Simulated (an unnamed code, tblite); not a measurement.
Spin states of Ni tetraethynylporphyrin (C₂₈H₁₂N₄Ni), formally d⁸, each relaxed with PBE-D4/def2-SVP in the unnamed code. Electronic energies in the gas phase.

The xTB rows come from tblite. B3LYP takes the VWN-RPA correlation. Correlated methods freeze 37 core orbitals; core or outer-core shells of Ni are correlated, in sets that lack core-valence functions. Single mean-field runs in def2-SVP are fitted with def2-universal-jkfit.

Singlet geometry (D4h within 0.1 Å):

```tsv
atom	x (Å)	y (Å)	z (Å)
C1	3.748	4.813	-0.081
C2	2.993	3.846	-0.065
C3	2.117	2.721	-0.045
C4	2.665	1.432	0.034
C5	4.085	1.202	0.098
C6	4.253	-0.152	0.167
C7	2.934	-0.727	0.144
N8	1.952	0.246	0.062
C9	2.718	-2.112	0.198
C10	3.843	-2.985	0.282
C11	4.811	-3.735	0.355
C12	1.428	-2.662	0.171
C13	1.196	-4.082	0.222
C14	-0.159	-4.253	0.176
C15	-0.732	-2.934	0.098
N16	0.243	-1.952	0.094
C17	-2.117	-2.721	0.038
C18	-2.993	-3.847	0.054
C19	-3.746	-4.815	0.068
C20	-2.666	-1.432	-0.035
C21	-4.086	-1.202	-0.095
C22	-4.254	0.152	-0.159
C23	-2.934	0.727	-0.137
N24	-1.953	-0.246	-0.060
C25	-2.719	2.112	-0.191
C26	-3.843	2.986	-0.272
C27	-4.810	3.738	-0.342
C28	-1.428	2.662	-0.170
C29	-1.196	4.082	-0.225
C30	0.159	4.253	-0.184
C31	0.732	2.934	-0.105
N32	-0.243	1.951	-0.095
H33	4.413	5.665	-0.096
H34	4.837	1.997	0.090
H35	5.177	-0.736	0.229
H36	5.664	-4.396	0.419
H37	1.990	-4.833	0.285
H38	-0.745	-5.178	0.192
H39	-4.410	-5.668	0.080
H40	-4.838	-1.997	-0.087
H41	-5.178	0.736	-0.216
H42	-5.662	4.401	-0.404
H43	-1.990	4.833	-0.287
H44	0.745	5.177	-0.205
Ni45	0.000	0.000	0.000
```

Triplet geometry (D4h within 0.1 Å):

```xyz
45

C    -3.311    2.063   -4.713
C    -2.650    1.653   -3.765
C    -1.881    1.174   -2.662
C    -0.798    0.303   -2.939
C    -0.437   -0.118   -4.266
C     0.651   -0.950   -4.133
C     0.942   -1.025   -2.726
N     0.051   -0.255   -2.001
C     2.003   -1.793   -2.185
C     2.824   -2.527   -3.093
C     3.529   -3.158   -3.874
C     2.300   -1.878   -0.805
C     3.386   -2.669   -0.264
C     3.351   -2.497    1.094
C     2.243   -1.604    1.364
N     1.613   -1.236    0.198
C     1.877   -1.179    2.663
C     2.644   -1.660    3.766
C     3.304   -2.074    4.714
C     0.797   -0.305    2.939
C     0.439    0.121    4.266
C    -0.648    0.955    4.132
C    -0.939    1.029    2.725
N    -0.050    0.256    2.001
C    -2.000    1.797    2.185
C    -2.818    2.535    3.093
C    -3.522    3.168    3.873
C    -2.299    1.879    0.805
C    -3.388    2.667    0.265
C    -3.354    2.493   -1.093
C    -2.246    1.600   -1.364
N    -1.613    1.235   -0.198
H    -3.895    2.426   -5.548
H    -0.957    0.188   -5.180
H     1.214   -1.472   -4.914
H     4.151   -3.714   -4.561
H     4.076   -3.272   -0.864
H     4.006   -2.927    1.859
H     3.885   -2.439    5.549
H     0.958   -0.185    5.180
H    -1.209    1.478    4.913
H    -4.142    3.727    4.559
H    -4.078    3.270    0.864
H    -4.011    2.920   -1.858
Ni    0.000    0.000    0.000
```

Run but left out: HF/def2-SVP, MP2/def2-SVP (singlet: restricted singlet, unstable towards broken spin symmetry).

Only these spin states were relaxed.

| level | triplet − singlet (kJ/mol) | lowest of these | remarks |
| --- | --- | --- | --- |
| GFN1-xTB | 141.4 | singlet | – |
| PBE-D4/def2-SVP | 89.2 | singlet | restricted SCF unstable in HF (singlet) |
| r2SCAN-D4/def2-SVP | 37.3 | singlet | restricted SCF unstable in HF (singlet) |
| B3LYP-D4/def2-SVP | 37.1 | singlet | restricted SCF unstable in HF (singlet) |
| PBE0-D4/def2-SVP | 12.5 | singlet | restricted SCF unstable in HF (singlet) |
| CAM-B3LYP-D4/def2-SVP | 29.0 | singlet | restricted SCF unstable in HF (singlet) |
| ωB97X-V/def2-SVP | 23.8 | singlet | restricted SCF unstable in HF (singlet) |
| RPA@PBE/def2-SVP | 38.8 | singlet | restricted SCF unstable in HF (singlet) |

| state | donor atoms | mean metal–ligand distance (Å) | range (Å) | Mulliken spin on the metal (PBE0) |
| --- | --- | --- | --- | --- |
| singlet | 4 | 1.969 | 1.97–1.97 | 0 |
| triplet | 4 | 2.030 | 2.02–2.04 | 1.80 |

⟨S²⟩ at PBE0-D4/def2-SVP: singlet 0.00 (pure 0.00), triplet 2.00 (pure 2.00).

Change of the triplet − singlet gap on mixing in exact exchange, in kJ/mol: PBE to PBE0 (25 % exact exchange) -76.7.

The xTB methods have no term that favours high spin, so they put low spin too low.

Time and hardware: 18 timed runs behind this (inputs of 45 atoms), on 1 to 2 threads of AMD EPYC 7R13, plus one NVIDIA H100 GPU for 16 of the runs. For example: B3LYP-D4/def2-SVP single point in the unnamed code (2 runs), 4.6 to 11 s each on one NVIDIA H100 GPU, with 2 threads; r2SCAN-D4/def2-SVP single point in the unnamed code (2 runs), 7 to 14 s each on one NVIDIA H100 GPU, with 2 threads; CAM-B3LYP-D4/def2-SVP single point in the unnamed code (2 runs), 8 to 14 s each on one NVIDIA H100 GPU, with 2 threads; PBE-D4/def2-SVP relaxation in the unnamed code (2 runs), 29 to 37 s each on one NVIDIA H100 GPU, with 2 threads; wB97X-V/def2-SVP single point in the unnamed code (2 runs), 9 to 61 s each on one NVIDIA H100 GPU, with 2 threads. Each time covers all that its run computed. The hosts and some GPUs were shared, and the unnamed code was a development build.
